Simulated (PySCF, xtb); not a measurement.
C₃H₅N₂, SMILES c1c[nH+]c[nH]1, charge +1.

Harmonic wavenumbers (cm⁻¹) from GFN2-xTB in xtb at its own minimum, in rising order: 603, 605, 739, 760, 798, 826, 835, 856, 877, 1049, 1072, 1109, 1117, 1193, 1219, 1387, 1389, 1479, 1530, 3156, 3179, 3194, 3401, 3410.

Q: What does r2SCAN-D4/def2-SVP run with PySCF 2.14.0 give at its own minimum? (The exact figures need the calculation; the answer reports its results.)

A: 635, 638, 704, 734, 754, 850, 886, 918, 937, 1066, 1105, 1137, 1183, 1220, 1327, 1465, 1479, 1572, 1627, 3289, 3292, 3307, 3591, 3599. Paired by order, the mean absolute difference is 73 cm⁻¹ and the zero-point energies are 51.2 and 53.3 kcal/mol.
